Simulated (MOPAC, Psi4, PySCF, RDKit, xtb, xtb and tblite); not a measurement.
Two geometries of C6H7NOSi, SMILES N#CC[SiH2]c1ccco1, relaxed at GFN2-xTB with one dihedral held; other torsions can differ between them too.

Structure A

```
16

N     -2.3948     2.2574    -0.4594
C     -2.3706     1.1975    -0.0284
C     -2.3229    -0.1310     0.4914
Si    -1.0030    -1.1936    -0.4274
C      0.2399    -1.7584     0.8529
C      0.6138    -1.3152     2.0961
C      1.6563    -2.1587     2.5351
C      1.8494    -3.0576     1.5300
O      1.0073    -2.8253     0.5171
H     -3.3118    -0.5752     0.3719
H     -2.1077    -0.0761     1.5591
H     -0.3540    -0.4004    -1.4738
H     -1.6757    -2.3620    -1.0048
H      0.1979    -0.4842     2.6296
H      2.1859    -2.1053     3.4641
H      2.5309    -3.8794     1.4275
```

Structure B

```
16

N     -2.4453     2.2378    -0.4547
C     -2.3994     1.1747    -0.0326
C     -2.3266    -0.1542     0.4822
Si    -1.0025    -1.1982    -0.4411
C      0.6469    -0.3529    -0.2099
C      1.0172     0.9279     0.1127
C      2.4278     0.9590     0.0975
C      2.8218    -0.3023    -0.2342
O      1.7625    -1.0975    -0.4224
H     -3.3055    -0.6215     0.3726
H     -2.0945    -0.1001     1.5471
H     -1.3726    -1.2898    -1.8570
H     -0.9906    -2.5240     0.1853
H      0.3553     1.7429     0.3250
H      3.0595     1.7985     0.3035
H      3.7938    -0.7380    -0.3600
```

Task: Which is lower in energy at the level B3LYP-D3(BJ)/def2-SVP // GFN2-xTB run with Psi4 1.11, and by how much?

Result: B is lower, by 2.86 kcal/mol (dihedral C2–C3–Si4–C5: 120° in A, 60° in B).

E(B) − E(A) in kcal/mol at the other levels, on the same two geometries: GFN2-xTB (xtb and tblite) -1.40; MMFF94 // GFN2-xTB (RDKit) -2.05; B3LYP/def2-SVP // GFN2-xTB (Psi4) -2.21; PBE/def2-SVP // GFN2-xTB (Psi4) -2.33; PBE-D3(BJ)/def2-SVP // GFN2-xTB (Psi4) -2.72; UFF // GFN2-xTB (RDKit) -2.55; PM3, restricted, heats of formation // GFN2-xTB (MOPAC) -0.01; PM7, restricted, heats of formation // GFN2-xTB (MOPAC) -1.58; GFN1-xTB // GFN2-xTB (xtb) -1.89; restricted B3LYP/6-31G*, spherical d, density fitting // GFN2-xTB (PySCF) -2.05; restricted MP2 (frozen core)/6-31G*, spherical d // GFN2-xTB (PySCF) -2.66.

MMFF94 has few fitted parameters for silicon.
